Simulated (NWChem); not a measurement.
In2F6; SMILES of its parts [F][In]([F])[F].[F][In]([F])[F]

```xyz
8

In     0.0000     1.6701     0.0000
In     0.0000    -1.6701     0.0000
F      0.0000     0.0000     1.3327
F      1.7887     2.4501     0.0000
F     -1.7887     2.4501     0.0000
F      0.0000     0.0000    -1.3327
F      1.7887    -2.4501     0.0000
F     -1.7887    -2.4501     0.0000
```
Atoms are numbered in this order, from 1.

Results from NWChem. Structure relaxed at the PBE-D3(BJ)/def2-SVP (def2 core potentials past Kr) level. Not confirmed as a minimum by frequencies.

For level PBE0/3-21G, non-relativistic:

| Property | Value |
|---|---|
| highest occupied level (eV) | -9.69 |
| orbital gap (eV) | 6.71 |

### Question
How do the values read with level PBE0/STO-3G, non-relativistic instead?

### Answer
The highest occupied level (eV) is -4.03. The orbital gap (eV) is 6.85.
